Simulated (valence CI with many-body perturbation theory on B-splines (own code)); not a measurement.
# E1 transitions of Ra56+

Method: relativistic CI+MBPT: four valence electrons over a frozen Dirac-Fock core [Ar] 3d10, a basis of 11 s, 11 p, 9 d, 7 f, 5 g, 2 h, 1 i functions for each j, with the one-electron correlation potential Σ1, the two-electron term Σ2, the three-electron term Σ3, Breit, model QED; selected CI, second order for the rest (own B-spline code, finite nucleus).

The last digits are not significant, and no measured levels were compared; by estimate large intervals hold to a few tenths of a per cent, small ones and those within an open d or f shell to about a per cent.

Lines 1 to 50 of 257 in falling wavelength, among levels below 919.70 eV, chosen from the strongest by gf and those to the six lowest levels. Wavelengths and rates use the calculated energies. Electric multipoles are in the length gauge, E1 and E2 with the static RPA response of the core. Weak lines are less certain than strong ones. Lines between different terms over intervals too small for the method are left out, as are lines whose strength nearly cancels. The highest levels of a list are the least certain.

Levels are named by their leading jj configuration (3d3/2^4 stands for four electrons in 3d with j = 3/2), which in mixed levels can hold well under half, so a name can repeat and another be missing. Letters in brackets count levels of one name in rising energy.

| λ vac (Å) | Upper | Lower | A (s⁻¹) | S (a.u.) with core polarisation | S without |
| --- | --- | --- | --- | --- | --- |
| 274.3 | (4s^2 4p3/2^2) J=2 | (4s^2 4p1/2 4d3/2) J=2 | 5.11e+05 | 2.60e-05 | 2.77e-05 |
| 130.3 | (4s^2 4p3/2^2) J=2 | (4s 4p1/2^2 4p3/2) J=1 | 6.23e+07 | 3.40e-04 | 3.58e-04 |
| 115.9 | (4s^2 4p3/2^2) J=0 | (4s 4p1/2^2 4p3/2) J=1 | 1.32e+08 | 1.02e-04 | 1.07e-04 |
| 114.3 | (4s 4p1/2 4p3/2 4d3/2) J=3 [a] | (4s^2 4p3/2 4d3/2) J=2 | 7.24e+09 | 3.74e-02 | 3.95e-02 |
| 108.9 | (4s^2 4p3/2^2) J=2 | (4s 4p1/2^2 4p3/2) J=2 | 6.93e+07 | 2.21e-04 | 2.32e-04 |
| 107.7 | (4s 4p1/2 4p3/2 4d5/2) J=4 [a] | (4s^2 4p3/2 4d5/2) J=4 | 5.08e+09 | 2.81e-02 | 2.97e-02 |
| 106.1 | (4s 4p1/2^2 4d3/2) J=2 | (4s^2 4p1/2 4d3/2) J=1 | 1.57e+10 | 4.63e-02 | 4.88e-02 |
| 106.0 | (4s 4p1/2 4p3/2 4d3/2) J=4 | (4s^2 4p3/2 4d3/2) J=3 | 1.74e+10 | 9.21e-02 | 9.73e-02 |
| 101.0 | (4s 4p1/2 4p3/2 4d5/2) J=4 [b] | (4s^2 4p3/2 4d5/2) J=3 | 8.29e+09 | 3.79e-02 | 4.01e-02 |
| 96.70 | (4s 4p1/2 4p3/2 4d3/2) J=2 [b] | (4s^2 4p3/2 4d3/2) J=2 | 1.91e+10 | 4.26e-02 | 4.50e-02 |
| 96.63 | (4s 4p1/2 4p3/2 4d5/2) J=5 | (4s^2 4p3/2 4d5/2) J=4 | 2.58e+10 | 1.27e-01 | 1.34e-01 |
| 95.96 | (4s 4p1/2^2 4p3/2) J=2 | (4s^2 4p1/2 4p3/2) J=2 | 2.05e+10 | 4.47e-02 | 4.72e-02 |
| 95.44 | (4s 4p1/2 4p3/2 4d5/2) J=3 [a] | (4s^2 4p3/2 4d5/2) J=2 | 1.38e+10 | 4.15e-02 | 4.38e-02 |
| 95.33 | (4s 4p1/2^2 4f5/2) J=2 | (4s^2 4p1/2 4f5/2) J=2 | 1.12e+10 | 2.39e-02 | 2.53e-02 |
| 94.79 | (4s 4p1/2 4p3/2 4d3/2) J=1 [b] | (4s^2 4p3/2 4d3/2) J=0 | 1.77e+10 | 2.24e-02 | 2.36e-02 |
| 94.71 | (4s 4p1/2 4p3/2 4d5/2) J=4 [c] | (4s^2 4p3/2 4d5/2) J=3 | 1.77e+10 | 6.69e-02 | 7.07e-02 |
| 94.45 | (4s 4p1/2^2 4f5/2) J=3 | (4s^2 4p1/2 4f5/2) J=2 | 3.17e+10 | 9.24e-02 | 9.74e-02 |
| 94.40 | (4s 4p1/2 4p3/2^2) J=3 | (4s^2 4p3/2^2) J=2 | 2.44e+10 | 7.11e-02 | 7.51e-02 |
| 94.18 | (4s 4p1/2^2 4d5/2) J=3 | (4s^2 4p1/2 4d5/2) J=3 | 2.18e+10 | 6.29e-02 | 6.64e-02 |
| 94.06 | (4s 4p1/2 4p3/2 4d3/2) J=2 [c] | (4s^2 4p3/2 4d3/2) J=1 | 1.46e+10 | 3.00e-02 | 3.17e-02 |
| 94.01 | (4p1/2^2 4p3/2^2) J=2 | (4s 4p1/2 4p3/2^2) J=1 [b] | 1.03e+10 | 2.10e-02 | 2.22e-02 |
| 93.60 | (4s 4p1/2 4p3/2 4d3/2) J=3 [b] | (4s^2 4p3/2 4d3/2) J=2 | 9.67e+09 | 2.74e-02 | 2.89e-02 |
| 93.33 | (4s 4p1/2^2 4d5/2) J=3 | (4s^2 4p1/2 4d5/2) J=2 | 3.05e+10 | 8.58e-02 | 9.05e-02 |
| 92.70 | (4p1/2^2 4p3/2^2) J=2 | (4s 4p1/2 4p3/2^2) J=2 [b] | 2.25e+10 | 4.42e-02 | 4.67e-02 |
| 92.63 | (4s 4p1/2 4p3/2 4d3/2) J=1 [c] | (4s^2 4p3/2 4d3/2) J=1 | 2.98e+10 | 3.51e-02 | 3.71e-02 |
| 92.20 | (4s 4p1/2^2 4f7/2) J=4 | (4s^2 4p1/2 4f7/2) J=4 | 2.49e+10 | 8.67e-02 | 9.15e-02 |
| 92.08 | (4s 4p1/2^2 4p3/2) J=2 | (4s^2 4p1/2 4p3/2) J=1 | 2.35e+10 | 4.53e-02 | 4.78e-02 |
| 92.00 | (4s 4p1/2^2 4f7/2) J=4 | (4s^2 4p1/2 4f7/2) J=3 | 4.13e+10 | 1.43e-01 | 1.51e-01 |
| 91.84 | (4s 4p1/2 4p3/2 4d3/2) J=3 [c] | (4s^2 4p3/2 4d3/2) J=3 | 2.83e+10 | 7.58e-02 | 8.00e-02 |
| 91.44 | (4s 4p1/2 4p3/2 4d5/2) J=3 [b] | (4s^2 4p3/2 4d5/2) J=2 | 1.49e+10 | 3.95e-02 | 4.17e-02 |
| 91.43 | (4s 4p1/2 4p3/2 4d5/2) J=1 [c] | (4s^2 4p3/2 4d5/2) J=1 | 2.72e+10 | 3.08e-02 | 3.25e-02 |
| 91.09 | (4s 4p1/2 4p3/2 4d5/2) J=1 [a] | (4s^2 4p3/2 4d5/2) J=2 | 2.02e+10 | 2.26e-02 | 2.39e-02 |
| 91.03 | (4s 4p1/2^2 4d3/2) J=1 | (4s^2 4p1/2 4d3/2) J=2 | 4.77e+10 | 5.33e-02 | 5.62e-02 |
| 90.69 | (4s 4p1/2 4p3/2^2) J=1 [a] | (4s^2 4p3/2^2) J=0 | 2.04e+10 | 2.25e-02 | 2.37e-02 |
| 90.37 | (4s 4p1/2 4p3/2 4d5/2) J=2 [c] | (4s^2 4p3/2 4d5/2) J=1 | 3.23e+10 | 5.87e-02 | 6.20e-02 |
| 89.92 | (4s 4p1/2^2 4f5/2) J=2 | (4s^2 4p1/2 4f5/2) J=3 | 4.84e+10 | 8.68e-02 | 9.16e-02 |
| 89.34 | (4s 4p1/2^2 4f7/2) J=3 | (4s^2 4p1/2 4f7/2) J=4 | 4.82e+10 | 1.19e-01 | 1.25e-01 |
| 89.16 | (4s 4p1/2^2 4f7/2) J=3 | (4s^2 4p1/2 4f7/2) J=3 | 1.55e+10 | 3.80e-02 | 4.01e-02 |
| 89.14 | (4s 4p1/2^2 4f5/2) J=3 | (4s^2 4p1/2 4f5/2) J=3 | 2.94e+10 | 7.20e-02 | 7.60e-02 |
| 89.09 | (4s 4p1/2 4p3/2 4d5/2) J=2 [b] | (4s^2 4p3/2 4d5/2) J=2 | 2.70e+10 | 4.72e-02 | 4.99e-02 |
| 87.81 | (4s 4p1/2^2 4d3/2) J=2 | (4s^2 4p1/2 4d3/2) J=2 | 3.42e+10 | 5.71e-02 | 6.02e-02 |
| 87.36 | (4s 4p1/2^2 4d5/2) J=2 | (4s^2 4p1/2 4d5/2) J=3 | 5.27e+10 | 8.67e-02 | 9.15e-02 |
| 86.71 | (4s 4p1/2 4p3/2 4d5/2) J=3 [d] | (4s^2 4p3/2 4d5/2) J=3 | 3.13e+10 | 7.04e-02 | 7.43e-02 |
| 86.63 | (4s 4p1/2^2 4d5/2) J=2 | (4s^2 4p1/2 4d5/2) J=2 | 1.44e+10 | 2.30e-02 | 2.43e-02 |
| 85.40 | (4s 4p1/2 4p3/2 4d5/2) J=4 [b] | (4s^2 4p3/2 4d5/2) J=4 | 1.70e+10 | 4.71e-02 | 4.98e-02 |
| 85.12 | (4s 4p1/2 4p3/2 4d5/2) J=2 [d] | (4s^2 4p3/2 4d5/2) J=3 | 4.19e+10 | 6.37e-02 | 6.73e-02 |
| 84.95 | (4p1/2^2 4p3/2^2) J=0 | (4s 4p1/2 4p3/2^2) J=1 [a] | 8.56e+10 | 2.59e-02 | 2.74e-02 |
| 83.87 | (4s 4p1/2^2 4p3/2) J=1 | (4s^2 4p1/2 4p3/2) J=2 | 6.68e+10 | 5.84e-02 | 6.16e-02 |
| 83.50 | (4s 4p1/2 4p3/2^2) J=1 [a] | (4s^2 4p3/2^2) J=2 | 2.28e+10 | 1.96e-02 | 2.07e-02 |
| 82.44 | (4s 4p1/2 4p3/2^2) J=2 [b] | (4s^2 4p3/2^2) J=2 | 3.89e+10 | 5.38e-02 | 5.68e-02 |

The run behind this took 6.2 min of wall time on one thread of Intel Xeon Platinum 8259CL (Skylake/Cascade Lake). The host was shared, so the time is rough.
